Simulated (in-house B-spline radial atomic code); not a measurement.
Settings and results of a run for Es VII (Es6+). Level of theory: scalar-relativistic (X2C) TPSS, spin-polarised, spherical fractional occupations, Fermi nucleus of rms radius 5.85048 fm; calculated with a radial B-spline atomic code at the basis-set limit.

Command:
```bash
python run_scf.py task.json out
```
Settings (nuclear radius in fm, mass in u):
```
Z                99
configuration    [Rn] 5f7
hamiltonian      x2c
method           tpss,tpss
spin_polarised   True
nucleus          fermi
rms_radius       5.85048
atomic_mass      252.08298
speed_of_light   137.035999084
```

Output (hartree, bohr):
```
 radial grid: 68 intervals, B-splines of order 8, outer radius 28.6567 bohr

 iter        energy (Eh)    residual
    1      -33832.166256    1.44e-01
    2      -33832.171984    2.52e-03
    3      -33832.172055    7.63e-04
    4      -33832.172056    3.38e-04
    5      -33832.172056    3.31e-05
    6      -33832.172056    7.05e-06
    7      -33832.172056    3.10e-06
    8      -33832.172056    1.46e-06
    9      -33832.172056    2.26e-07

 total energy                    -33832.17206
 kinetic                           43311.1526
 electron-nucleus                 -88828.5284
 Hartree                           12240.2123
 exchange-correlation               -555.0086

 orbital      occ     eigenvalue          <r>       <r^2>       <1/r>       r_max
 1s up      1.000     -5087.7786    0.0112075 0.000184506     166.892    0.005948
 1s down    1.000     -5087.7787    0.0112075 0.000184506     166.892    0.005948
 2s up      1.000      -981.0591    0.0500235  0.00304353     40.4571     0.04271
 2s down    1.000      -981.0588    0.0500234  0.00304351     40.4572     0.04271
 2p up      3.000      -801.2739    0.0477444  0.00281723     27.4228     0.03655
 2p down    3.000      -801.2733    0.0477442   0.0028172     27.4229     0.03655
 3s up      1.000      -255.9760     0.131411   0.0199403     14.0522      0.1224
 3s down    1.000      -255.9380     0.131399   0.0199371     14.0542      0.1224
 3p up      3.000      -206.6583     0.136722   0.0218245     10.6678      0.1261
 3p down    3.000      -206.6158     0.136709   0.0218208     10.6692      0.1261
 3d up      5.000      -164.9868     0.126137   0.0185971     9.49393       0.104
 3d down    5.000      -164.9520     0.126121   0.0185926     9.49508       0.104
 4s up      1.000       -70.3747     0.283859   0.0911339     5.87638      0.2719
 4s down    1.000       -70.3510     0.283922   0.0911688     5.87356      0.2719
 4p up      3.000       -54.1922      0.30729    0.107399     4.71703      0.2923
 4p down    3.000       -54.1747     0.307324    0.107411     4.71553      0.2924
 4d up      5.000       -38.5013     0.319688    0.117593     4.16225      0.2964
 4d down    5.000       -38.4800     0.319664    0.117552     4.16156      0.2965
 5s up      1.000       -18.6121     0.579185    0.375007     2.60479      0.5552
 5s down    1.000       -18.4962     0.577495    0.372892     2.61648      0.5542
 5p up      3.000       -13.4187     0.650729    0.475002     2.13354      0.6168
 5p down    3.000       -13.2620     0.648479    0.471958     2.14444       0.615
 4f up      7.000       -23.1034     0.310287    0.111905     3.80362      0.2537
 4f down    7.000       -23.0625     0.310205    0.111798     3.80352      0.2539
 5d up      5.000        -8.0942     0.750485    0.637984     1.77789      0.6898
 5d down    5.000        -7.8997     0.748599     0.63565     1.78618      0.6867
 6s up      1.000        -5.0678      1.21065     1.62961      1.1394       1.137
 6s down    1.000        -4.9082      1.22528     1.66918     1.12062       1.144
 6p up      3.000        -3.6543      1.43272     2.28516    0.915515       1.329
 6p down    3.000        -3.5421      1.45547     2.35709    0.896179       1.342
 5f up      7.000        -3.2526     0.984132     1.13129     1.31803      0.8201
```

Cost of the run: 2.6 s on 1 thread of Arm Neoverse V2, with other jobs on the host.

One-electron X2C: radii and densities carry no picture-change correction, so inner-shell <1/r> comes out high (for 1s by about 2 % at Z = 33, 5 % at 54, 10 % at 75, 30 % at 118) and <r> low.
